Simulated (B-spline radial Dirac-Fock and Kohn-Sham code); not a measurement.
## EELS cross sections of the Bk M4 (3d3/2) edge

System: the free berkelium atom in the configuration [Rn] 5f9 7s2. Level of theory: the first Born approximation with generalised oscillator strengths from a Dirac-Hartree-Slater potential (longitudinal and transverse terms; continuum final states only, so no white lines or fine structure); a radial atomic solver. The edge is taken at 4353.0 eV (tabulated value).

Generalised oscillator strength df/dE of the whole subshell in 10⁻³ per eV, against momentum transfer:

```csv
q (1/a₀),1 eV above,10 eV above,30 eV above,40 eV above
0.0400,0.128,0.731,1.30,1.35
0.0695,0.128,0.731,1.30,1.35
0.121,0.128,0.731,1.30,1.35
0.210,0.128,0.731,1.30,1.35
0.365,0.128,0.731,1.30,1.34
0.634,0.129,0.730,1.30,1.34
1.10,0.130,0.728,1.29,1.34
1.91,0.134,0.721,1.27,1.32
3.33,0.144,0.699,1.23,1.27
5.78,0.169,0.635,1.09,1.13
10.0,0.202,0.464,0.741,0.766
17.5,0.126,0.173,0.239,0.245
30.3,0.0215,0.0266,0.0336,0.0342
```

As q goes to zero the values tend to the optical oscillator strength. At 40 eV above the edge the largest value on this grid is at q = 0.0400 per a₀; a free electron at rest would take up the loss of 4393 eV at q = 18.0 per a₀, where the Bethe ridge forms once the loss is well above the edge energy.

Values without a named source are computed, but for edge energies of neutral atoms, which are taken from tables.
